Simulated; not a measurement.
Consider the formal exchange of groups at a Ge–S bond: `[Cl][GeH2][S][GeH3]` + `BNC` → `CN[BH][GeH3]` + `[SH][GeH2][Cl]`.

Isolated molecules relaxed with PBE0-D4/def2-TZVP; ΔE leaves out vibrations. CBS: MP2 limit from def2 TZ/QZ plus the TZ coupled-cluster correction, frozen cores. DFT in def2-TZVPP. B3LYP here is the variant with VWN-RPA as its local correlation; programs differ in this. For Ge outer-core shells are correlated without core-valence functions, which leaves a few kJ/mol of doubt a bond. Scalar relativity is left out up to krypton. Each species was taken in one conformer, which may not be the lowest.

```json
{"level": "B3LYP-D4", "ΔE (kcal/mol)": "14.2"}
{"level": "ωB97X-V", "ΔE (kcal/mol)": "14.0"}
{"level": "B2PLYP", "ΔE (kcal/mol)": "14.1"}
{"level": "SCS-MP2/def2-TZVPP", "ΔE (kcal/mol)": "15.3"}
{"level": "HF/def2-QZVPP", "ΔE (kcal/mol)": "16.8"}
{"level": "SCS-MP2/def2-QZVPP", "ΔE (kcal/mol)": "15.5"}
{"level": "HF/CBS(def2)", "ΔE (kcal/mol)": "16.8"}
{"level": "CCSD/CBS(def2)", "ΔE (kcal/mol)": "13.6"}
```

Problem. What does CCSD(T)/CBS give? (Best estimate.)

Solution. Computed: +13.6 kcal/mol. The listed levels differ from it by 0.6, 0.4, 0.5, 1.7, 3.2, 1.9, 3.2, 0.0 kcal/mol.

Largest T1 diagnostic among the species: 0.013.

In def2-TZVPP, CCSD(T) changes the Hartree–Fock value by −3.2 kcal/mol (the triples alone add +0.0 kcal/mol) and MP2 changes it by −1.2 kcal/mol. From PBE to PBE0 (25 % exact exchange), in def2-TZVPP and without D4, ΔE moves by +1.0 kcal/mol.

CCSD(T)/CBS has its own doubt, a few kJ/mol and more with outer-core shells, so smaller differences from it don't rank the levels.

Wall-clock times of runs on species here (6 to 12 atoms): PBE0-D4/def2-TZVPP single point (4 runs), 0.85 to 4.2 s each; wB97X-V/def2-TZVPP single point (4 runs), 2.5 to 9.5 s each; PBE0-D4/def2-TZVP relaxation (4 runs), 4.7 s to 2.6 min each; PBE0-D4/def2-TZVP vibrational analysis (3 runs), 28 to 63 s each. They ran on 2 to 4 threads of various AMD EPYC, Arm Neoverse and Intel Xeon processors (where recorded). Some hosts were shared with other jobs. The program was a development build.
